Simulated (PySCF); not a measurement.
Gas-phase equilibrium of 1 mol NH3, 11 mol H2 at 2000 K and 1.01 bar, among 8 species (NH, N2, H, H2, N2H2, N, NH3, NH2). Only gases are allowed; each row takes one source of thermochemistry for all species, and Cantera finds the minimum.

Computed with PySCF and rigid-rotor harmonic-oscillator thermochemistry at 1 bar. Table values come from the NASA 1993 polynomials. † marks an energy on the PBE0/def2-TZVP geometry and frequencies; other levels use their own. CCSD(T) freezes the core. 6-31G* has spherical d functions here. Open shells (unrestricted) among the columns below: H (multiplicity 2); the rest are closed-shell singlets. B3LYP is the form with VWN-RPA correlation. CCSD(T) isn't extrapolated to the basis-set limit. The harmonic model lacks anharmonicity and excited electronic states, which grow with temperature; levels with a mode under 35 cm⁻¹ are left out.

Molecules larger than those listed are left out. Table species left out: N2H4.

With table thermochemistry: H2 0.96, N2 0.038, H 0.0016, NH3 3.8e-6.

### Question
How far does the composition move with the other sources (B3LYP/6-31G*, CCSD(T)/def2-SVP†, CCSD(T)/def2-TZVPP†, M06-2X/def2-TZVP†, PBE/def2-TZVP†, LDA/def2-TZVP†)?

### Answer
| thermochemistry | x H2 | x N2 | x H | x NH3 |
|---|---|---|---|---|
| table | 0.96 | 0.038 | 0.0016 | 3.8e-6 |
| B3LYP/6-31G* | 0.96 | 0.038 | 0.0016 | 9.1e-7 |
| CCSD(T)/def2-SVP† | 0.96 | 0.038 | 0.0035 | 8.4e-7 |
| CCSD(T)/def2-TZVPP† | 0.96 | 0.038 | 0.0019 | 2.4e-6 |
| M06-2X/def2-TZVP† | 0.96 | 0.038 | 0.0020 | 2.4e-6 |
| PBE/def2-TZVP† | 0.96 | 0.038 | 0.0031 | 4.7e-6 |
| LDA/def2-TZVP† | 0.96 | 0.038 | 0.0011 | 6.7e-5 |
The most sensitive of these is NH3: it spans a factor of 10^1.9 over these rows; at this temperature one factor of ten is RT ln 10 = 38 kJ/mol.
